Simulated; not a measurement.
Spin states of InCl, started from a rough parent molecule geometry. Each multiplicity (1, 3) was relaxed separately, from its own r2SCANh/def2-TZVP with def2 ECPs geometry; that of the singlet:

```xyz
2

In    -0.7413    -0.6332    -0.7057
Cl     0.7413     0.6332     0.7057
```

Charge 0. Energies are electronic, without zero-point terms. Runs at multiplicity 5 are not shown (unconverged, doubtful or too high), so this orders the listed states alone. The multiplicity alone is fixed; the spatial state is the one that the search reached.

Q: Which multiplicity is lowest with frozen-core CCSD(T)/def2-TZVP with def2 ECPs (restricted for the singlet, unrestricted otherwise), and by how much?

A: Singlet < triplet. The singlet lies lowest; the triplet follows 79.8 kcal/mol above it.

```
state    ΔE (kcal/mol)  <S²> of the reference  point group     bonding  Hessian
-------  -------------  ---------------------  -----------  ----------  -------
singlet            0.0                   0.00          C∞v  same bonds  minimum
triplet           79.8                   2.01          C∞v  same bonds  minimum
```

- singlet: Bond lengths (Å): In1–Cl2 2.409.
- triplet: Bond lengths (Å): In1–Cl2 2.350.

Frozen orbitals beyond the core potentials: 9. Spin–orbit coupling is left out, which matters for heavy atoms.
